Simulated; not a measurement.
All-electron atom: the argon ion Ar+ in [He] 2s2 2p5.5 3s2 3p5 4s0.5 (fractional occupations, a model configuration).

Calculated with a radial shooting solver on a logarithmic mesh with Libxc functionals: scalar-relativistic Kohn-Sham, PBE, spin-unpolarised, spherical densities, finite nucleus; Fermi nuclear charge, rms radius 3.4274 fm.

Energy parts (Ry):
part                       energy
total                 -1048.24506
kinetic                1053.84245
electron-nucleus      -2473.90382
Hartree                 431.21209
exchange-correlation    -59.39578

Orbitals (lengths in bohr, moments of r in powers of bohr):
orbital,occ.,eigenvalue (Ry),<r^2>,<r>
1s,2,-232.2397,0.009882,0.08571
2s,2,-24.05470,0.1991,0.4099
2p,5.5,-19.21728,0.1706,0.3710
3s,2,-3.05840,2.010,1.320
3p,5,-1.94681,2.534,1.466
3d,0,-0.46222,7.813,2.442
4s,0.5,-0.53928,18.97,4.089
4p,0,-0.36270,28.95,5.049

The highest occupied level is 4s at -7.337 eV. Summed over all electrons, <r^2> = 27.53 bohr^2, which gives a Langevin (diamagnetic) susceptibility term of -21.8 x 10^-6 cm^3/mol.

The run behind this took 0.09 s of wall time on one thread (processor not recorded).
